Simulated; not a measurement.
All-electron atom: Bk59+ in [Kr] 4d2 (the NIST ground configuration).

Calculated with a radial shooting solver on a logarithmic mesh with Libxc functionals: non-relativistic Kohn-Sham, TPSS, spin-polarised, spherical densities, point nucleus; open shells are filled with parallel spins first (spin-orbit coupling, left out, can overturn this in heavy ions); meta-GGA in the generalised Kohn-Sham scheme; relativity is left out, which matters for an element this heavy.

Energy parts (eV):
total: -716330.84
kinetic: 716270.85
electron-nucleus: -1553901.67
Hartree: 130445.33
exchange-correlation: -9145.35

Orbitals (lengths in bohr, moments of r in powers of bohr; r(max) is where P^2 peaks; r(90%) holds 90 % of the orbital's charge):
orbital  occ.  eigenvalue (eV)  <1/r>   r(max)  r(90%)
1s up       1        -115544.8  96.45  0.01035  0.0277
1s down     1        -115544.8  96.45  0.01035  0.0277
2s up       1        -23006.99  22.95  0.05587  0.0994
2s down     1        -23003.19  22.95  0.05586  0.0994
2p up       3        -22405.39  22.99  0.04322  0.0882
2p down     3        -22402.56  22.99  0.04322  0.0882
3s up       1        -8228.622  9.260   0.1491   0.230
3s down     1        -8227.134  9.263   0.1491   0.230
3p up       3        -7944.438  9.215   0.1395   0.222
3p down     3        -7942.773  9.217   0.1395   0.222
3d up       5        -7427.135  9.141   0.1084   0.198
3d down     5        -7424.074  9.140   0.1084   0.198
4s up       1        -4051.646  4.734   0.3046   0.430
4s down     1        -4042.846  4.728   0.3047   0.431
4p up       3        -3919.692  4.685   0.2988   0.427
4p down     3        -3910.681  4.680   0.2989   0.428
4d up       2        -3687.432  4.593   0.2812   0.416
4d down     0        -3678.090  4.590   0.2812   0.416

The highest occupied level is 4d up at -3687.4 eV. For comparison, the ionisation energy in NIST's Atomic Spectra Database is 3797 eV (theoretical). In exact Kohn-Sham theory the highest level is minus the ionisation energy, but local and semilocal functionals leave it too shallow, through self-interaction and a potential that decays too fast; potentials with the right tail come closer. The spin density at the nucleus is -4.067 e/bohr^3 (1s -0.076, 2s -6.449, 3s -5.993, 4s 8.451). Spin moment in Bohr magnetons: 2. The density falls to 0.001 e/bohr^3 at r = 0.80 bohr. Summed over all electrons, <r^2> = 1.451 bohr^2, which gives a Langevin (diamagnetic) susceptibility term of -1.15 x 10^-6 cm^3/mol.

The calculation behind this took 0.16 s of wall time on one thread (processor not recorded).
